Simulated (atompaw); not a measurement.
Scattering properties, PAW (atompaw) potential for tantalum

atompaw 4.2.0.5 input, output lines left out:

```
Ta 73
GGA-PBE scalarrelativistic loggrid 2001 logderivrange -2 5 176
6 6 5 4 0 0
6 0 1.5
6 1 0.5
5 2 3
0 0 0
c
c
c
c
c
v
c
c
c
c
v
c
c
v
c
2
3.00 2.25 2.50 1.70
y
3.05
n
y
4.85
n
y
0.85
n
custom polynom vanderbiltortho sinc
3 -0.5 troulliermartins
3.00
2.65
3.00
3.00
2.75
3.00
```

The phase is arctan(r·u′/u) with u = r·R(r), unwrapped; energies in Ry, scanned from -2 to 5 Ry. A pole is an energy at which the radial function vanishes at the test radius. The pseudo phase is shifted by a multiple of π to meet the all-electron one at the reference energy, and phase errors are pseudo minus all-electron; the curves can meet again beyond the range given. Levels narrower than the energy grid can be missing from the lists of poles.

| channel | radius (bohr) | reference energy (Ry) | poles, all-electron | poles, pseudo | unbroken range about the reference energy with phases within 0.05 rad | phase error 1 Ry above the reference energy (rad) |
| --- | --- | --- | --- | --- | --- | --- |
| s | 3.02 | -0.44 | 1.11 | 1.10 | the whole range | -0.001 |
| p | 3.02 | -0.13 | 2.40 | 2.36 | the whole range | -0.009 |
| d | 3.02 | -0.31 | 0.07, 4.70 | 0.07, 3.24 | below 1.6 | -0.000 |

Note: ghost states, extra bound levels that the all-electron valence spectrum of the same l lacks: p at -168.3 eV, s at -111.2 eV. A true bound ghost makes a file unfit for plane-wave use.

Phases in the p channel:

| E (Ry) | all-electron | pseudo |
| --- | --- | --- |
| -2.00 | 1.327 | 1.315 |
| -1.76 | 1.304 | 1.295 |
| -1.52 | 1.278 | 1.271 |
| -1.28 | 1.245 | 1.240 |
| -1.04 | 1.202 | 1.198 |
| -0.80 | 1.143 | 1.141 |
| -0.56 | 1.056 | 1.054 |
| -0.32 | 0.913 | 0.913 |
| -0.08 | 0.655 | 0.655 |
| 0.16 | 0.165 | 0.161 |
| 0.40 | -0.491 | -0.501 |
| 0.64 | -0.943 | -0.953 |
| 0.88 | -1.179 | -1.188 |
| 1.12 | -1.313 | -1.320 |
| 1.36 | -1.397 | -1.403 |
| 1.60 | -1.455 | -1.461 |
| 1.84 | -1.498 | -1.504 |
| 2.08 | -1.533 | -1.538 |
| 2.32 | -1.562 | -1.566 |
| 2.56 | -1.587 | -1.591 |
| 2.80 | -1.611 | -1.614 |
| 3.04 | -1.633 | -1.636 |
| 3.28 | -1.656 | -1.659 |
| 3.52 | -1.679 | -1.682 |
| 3.76 | -1.706 | -1.708 |
| 4.00 | -1.736 | -1.738 |
| 4.24 | -1.773 | -1.774 |
| 4.48 | -1.821 | -1.822 |
| 4.72 | -1.889 | -1.889 |
| 4.96 | -1.994 | -1.994 |

Cost: the atompaw run behind this needed 18 s of wall time on one thread (processor not recorded).
